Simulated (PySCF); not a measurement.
CNO, doublet (typed; the unrestricted solution is spin-contaminated), geometry from GFN2-xTB. Base run: MP2/STO-3G in PySCF.

The PySCF input:
```python
from pyscf import gto, scf, mp

mol = gto.M(
    atom='''
O    -0.00000000   -0.00000000   -1.11938575
C     0.00000000    0.00000000    0.04267568
N     0.00000000    0.00000000    1.24271884
''',
    basis='sto-3g',
    spin=1,
    verbose=4,
)

mf = scf.UHF(mol)
mf.kernel()

pt = mp.MP2(mf)
pt.kernel()
print('E(MP2) = %.10f' % pt.e_tot)
mf.analyze()
```

Variants of this job, named by their change:

```csv
change,ΔE vs base (eV),SCF-reference <S^2>,SCF cycles,SCF-reference dipole (D)
base,0.00,0.953,15,1.23
charge = 1; multiplicity = 3,9.15,2.335,13,-
charge = -1; multiplicity = 1,1.87,0.000,9,-
charge = 2; multiplicity = 2,32.07,0.956,17,-
charge = 1; multiplicity = 1,10.45,0.000,10,-
charge = 0; multiplicity = 6,16.77,8.755,12,2.26
charge = 0; multiplicity = 4,6.81,3.884,14,0.69
```

Open shells are given as the SCF converged; they aren't shown to be the lowest states, and a large step between rows can be another state.

All states are at the same geometry, so the differences are vertical. Another spin state of an ion may lie lower. Anions depend strongly on diffuse functions, and one that lies above the neutral species isn't bound at this level. A row whose <S^2> is well above S(S+1) is a mixture of spin states.
